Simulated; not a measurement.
Results of a calculation; reference values are marked as such.
Question: Species: Sg2+. Configuration: [Rn] 5f14 6d2 7s2 (not the ground configuration). Level of theory: Dirac Kohn-Sham, PBE, spin-unpolarised, spherical densities, finite nucleus; open shells fill j = l - 1/2 first; Fermi nuclear charge, rms radius 5.97 fm (estimated from 0.836 A^(1/3) + 0.57 fm) (a radial shooting solver on a logarithmic mesh with Libxc functionals).

Spin-orbit splittings of the eigenvalues, e(l+1/2) - e(l-1/2), with zeta = 2 splitting/(2l+1) and mean radii in bohr:

shell  occ.  splitting (eV)  zeta (eV)  <r> j=l-1/2  <r> j=l+1/2
2p        6            7971       5314      0.03523      0.04757
3p        6            1903       1268       0.1093       0.1313
3d       10           346.9      138.7       0.1122       0.1184
4p        6           529.8      353.2       0.2488       0.2898
4d       10           90.30      36.12       0.2820       0.2933
4f       14           25.91      7.403       0.2738       0.2791
5p        6           144.3      96.23       0.5181       0.6018
5d       10           20.97      8.389       0.6470       0.6741
5f       14               ?          ?       0.8509       0.8744
6p        6           25.38      16.92        1.178        1.428
6d        2           1.799     0.7198        1.968        2.087

Estimate the 5f splitting.

Answer: 3.707 eV (zeta = 1.059 eV).

The calculation behind this needed 0.2 s on one thread (processor not recorded).
